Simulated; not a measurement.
Reactions of H8OSSi3 (`O[SiH](S)[SiH2][SiH3]`).

Isolated molecules relaxed with PBE0-D4/def2-TZVP; ΔE leaves out vibrations. CCSD(T)/CBS is the MP2 limit (def2-TZVPP, def2-QZVPP) plus CCSD(T) − MP2 in def2-TZVPP, frozen cores. This one scheme is used for every species. Functionals use def2-TZVPP. For Br outer-core shells are correlated without core-valence functions, which leaves a few kJ/mol of doubt a bond. Scalar relativity is left out up to krypton. Each species was taken in one conformer, which may not be the lowest.

```json
{"reaction": "`O[SiH](S)[SiH2][SiH3]` + NH₃ → `N[SiH](O)S` + `[SiH3][SiH3]`", "HF/CBS(def2) (kJ/mol)": "-92", "ωB97X-V (kJ/mol)": "-66", "CCSD/CBS(def2) (kJ/mol)": "-69", "B2PLYP (kJ/mol)": "-72", "CCSD(T)/CBS(def2) (kJ/mol)": "-65"}
{"reaction": "`O[SiH](S)[SiH2][SiH3]` + `[OH][Al]([Cl])[Br]` → `[SiH3][O][Al]([Cl])[Br]` + `O[SiH]([SiH3])S`", "HF/CBS(def2) (kJ/mol)": "-137", "ωB97X-V (kJ/mol)": "-97", "CCSD/CBS(def2) (kJ/mol)": "-104", "B2PLYP (kJ/mol)": "-106", "CCSD(T)/CBS(def2) (kJ/mol)": "-98"}
{"reaction": "`O[SiH](S)[SiH2][SiH3]` + CH₃NH₂ → `CN[SiH2][SiH3]` + `O[SiH2]S`", "HF/CBS(def2) (kJ/mol)": "-59", "ωB97X-V (kJ/mol)": "-38", "CCSD/CBS(def2) (kJ/mol)": "-41", "B2PLYP (kJ/mol)": "-44", "CCSD(T)/CBS(def2) (kJ/mol)": "-38"}
{"reaction": "`O[SiH](S)[SiH2][SiH3]` + H₂O → `O[SiH](O)S` + `[SiH3][SiH3]`", "HF/CBS(def2) (kJ/mol)": "-142", "ωB97X-V (kJ/mol)": "-110", "CCSD/CBS(def2) (kJ/mol)": "-111", "B2PLYP (kJ/mol)": "-119", "CCSD(T)/CBS(def2) (kJ/mol)": "-106"}
{"reaction": "`O[SiH](S)[SiH2][SiH3]` → `O[SiH]([SiH3])S` + `[SiH2]`", "HF/CBS(def2) (kJ/mol)": "214", "ωB97X-V (kJ/mol)": "255", "CCSD/CBS(def2) (kJ/mol)": "239", "B2PLYP (kJ/mol)": "236", "CCSD(T)/CBS(def2) (kJ/mol)": "245"}
{"reaction": "`O[SiH](S)[SiH2][SiH3]` + `OP[SiH3]` → `OP([SiH3])[SiH3]` + `O[SiH]([SiH3])S`", "HF/CBS(def2) (kJ/mol)": "-10", "ωB97X-V (kJ/mol)": "-8", "CCSD/CBS(def2) (kJ/mol)": "-9", "B2PLYP (kJ/mol)": "-10", "CCSD(T)/CBS(def2) (kJ/mol)": "-10"}
{"reaction": "`O[SiH](S)[SiH2][SiH3]` + H–F → `O[SiH](F)[SiH2][SiH3]` + H₂S", "HF/CBS(def2) (kJ/mol)": "-110", "ωB97X-V (kJ/mol)": "-85", "CCSD/CBS(def2) (kJ/mol)": "-83", "B2PLYP (kJ/mol)": "-90", "CCSD(T)/CBS(def2) (kJ/mol)": "-78"}
```

Largest T1 diagnostic: 0.014, for `[SiH2]`.

Wall-clock times of runs on species here (2 to 13 atoms): PBE0-D4/def2-TZVPP single point (18 runs), 0.15 to 6 s each on 2 to 4 threads; CCSD(T)/def2-QZVPP single point (5 runs), 0.75 to 10 s each on 2 threads; wB97X-V/def2-TZVPP single point (18 runs), 0.4 to 15 s each on 2 to 4 threads; MP2/def2-QZVPP single point (13 runs), 4.9 to 28 s each on 2 to 4 threads; CCSD(T)/def2-TZVPP single point (18 runs), 0.25 s to 7.5 min each on 2 to 4 threads; PBE0-D4/def2-TZVP vibrational analysis (17 runs), 0.8 s to 2.7 min each on 2 to 4 threads. They ran on various AMD EPYC, Arm Neoverse and Intel Xeon processors (where recorded). Some hosts were shared with other jobs. The program was a development build.
